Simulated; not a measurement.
Pd+, configuration [Kr] 4d9 (the NIST ground configuration). Method: scalar-relativistic Kohn-Sham, BLYP, spin-polarised, spherical densities, point nucleus; open shells are filled with parallel spins first (spin-orbit coupling, left out, can overturn this in heavy ions); computed with a radial shooting solver on a logarithmic mesh with Libxc functionals.

Local quantities along the radius. ELF = 1/(1 + alpha^2) is the electron localisation function; alpha = (tau - tau_W)/tau_unif compares the Pauli kinetic energy density with that of the uniform gas (summed over spins). tau is taken from the large components.

```
   r/bohr * ELF (the largest magnitude, 1, reaches the edge; | marks zero)
  0.00146 |                                                      *
 0.001947 |                                                      *
 0.002597 |                                                      *
 0.003464 |                                                      *
 0.004621 |                                                      *
 0.006163 |                                                      *
  0.00822 |                                                      *
  0.01096 |                                                      *
  0.01462 |                                                     *
   0.0195 |                                                    *
  0.02601 |                                             *
  0.03469 |                            *
  0.04627 |                *
  0.06172 |                       *
  0.08231 |                                     *
   0.1098 |                                        *
   0.1464 |                           *
   0.1953 |                *
   0.2605 |                                *
   0.3474 |                                          *
   0.4634 |                              *
    0.618 |         *
   0.8243 |                                *
    1.099 |                                        *
    1.466 |                              *
    1.956 |               *
    2.609 |     *
    3.479 |*
     4.64 *
    6.189 *
```

On this mesh the ELF has minima near r = 0.046, 0.20, 0.62 bohr, which separate the shells, and maxima near 0.095 (0.76), 0.35 (0.77), 1.1 (0.75).

The calculation behind this took 0.24 s of wall time on one thread (processor not recorded).
